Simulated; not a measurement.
The numbers below are computed, except where a source is named.
Species: Ar3.25+. Configuration: [Ne] 3s2 3p(up 1.75, down 1) (fractional occupations, a model configuration). Code: a radial shooting solver on a logarithmic mesh with Libxc functionals. Model: non-relativistic Kohn-Sham, SCAN, spin-polarised, spherical densities, point nucleus; meta-GGA in the generalised Kohn-Sham scheme.

Radial electron density D(r) = 4 pi r^2 rho(r):

```
   r/bohr * D(r) (the largest magnitude, 20.8, reaches the edge; | marks zero)
 0.005016 |  *
 0.006377 |   *
 0.008042 |     *
  0.01022 |        *
  0.01289 |            *
  0.01626 |                  *
  0.02067 |                         *
  0.02607 |                                 *
  0.03314 |                                          *
  0.04179 |                                                 *
   0.0527 |                                                      *
    0.067 |                                                     *
  0.08449 |                                                *
   0.1074 |                                         *
   0.1355 |                                     *
   0.1708 |                                       *
   0.2172 |                                               *
   0.2739 |                                                      *
   0.3482 |                                                   *
   0.4391 |                                      *
   0.5537 |                      *
   0.7039 |           *
   0.8877 |          *
    1.128 |           *
    1.423 |         *
    1.795 |    *
    2.282 | *
    2.877 *
    3.658 *
    4.613 *
```

D(r) has 3 maxima, at r = 0.0589, 0.292, 1.12 bohr, and minima at 0.142, 0.833 bohr, inside which lie 2.18, 10.40 electrons.

Timing: the run behind this took 0.2 s (wall time) on one thread (processor not recorded).
